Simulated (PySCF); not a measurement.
Spectra and structures to be paired. Computed, not measured: TDDFT CAM-B3LYP/def2-SVPD, vertical, gas phase, core orbitals frozen in the response in PySCF. Geometries: PBE0-D3(BJ)/def2-SVP; one conformer of each isolated species. Triplets are in the Tamm–Dancoff approximation. Relativistic effects are left out although some hold elements past zinc.

A. `C/C=C1\C[C@H]1F`
B. `[GeH3][c]1cccs1`
C. `C[SiH2]B(F)F`

Lowest singlet levels (six at most, fewer where fewer were computed) with oscillator strengths:

1. 5.59 eV (f 0.170); 5.77 eV (f 0.091); 6.35 eV (f 0.001); 6.44 eV (f 0.001); 6.58 eV (f 0.006); 6.94 eV (f 0.006)
2. 6.44 eV (f 0.002); 6.73 eV (f 0.292); 7.04 eV (f 0.150); 7.24 eV (f 0.079); 7.81 eV (f 0.023); 8.11 eV (f 0.008)
3. 6.45 eV (f 0.044); 7.54 eV (f 0.023); 7.71 eV (f 0.091); 8.28 eV (f 0.084); 8.54 eV (f 0.030); 9.02 eV (f 0.014); T1 5.18 eV

Question: Match each spectrum to its molecule.

Answer: 1 = B, 2 = A, 3 = C.
- A: S1 at 6.44 eV, HOMO-1→LUMO (93%); Löwdin shares by element: HOMO carbon 82% or more (atoms not listed hold the other 18%); LUMO carbon 66% or more (atoms not listed hold the other 34%); HOMO -8.74 and LUMO 0.76 eV.
- B: S1 at 5.59 eV, HOMO→LUMO (90%); Löwdin shares by element: HOMO carbon 82% (atoms not listed hold the other 17%); LUMO carbon 53% or more, sulfur 21% (atoms not listed hold the other 26%); HOMO -8.17 and LUMO 0.31 eV.
- C: S1 at 6.45 eV, HOMO→LUMO (93%); Löwdin shares by element: HOMO silicon 30%, boron 26%, fluorine 11% or more, carbon 10% (atoms not listed hold the other 23%); LUMO boron 34%, fluorine 24%, silicon 22% (atoms not listed hold the other 21%); HOMO -10.21 and LUMO -0.04 eV.
A and C have S1 within 0.02 eV of each other; their strongest listed levels stand at 6.73 eV (f 0.292) and 7.71 eV (f 0.091).

Timing: 3 timed runs behind this (TDDFT CAM-B3LYP/def2-SVPD; inputs of 10 to 13 atoms) took 18 s to 2.6 min of wall time each, on one thread of Arm Neoverse N1 or Intel Xeon at 2.7 GHz (where recorded). Some hosts were shared with other jobs, which can slow a run.
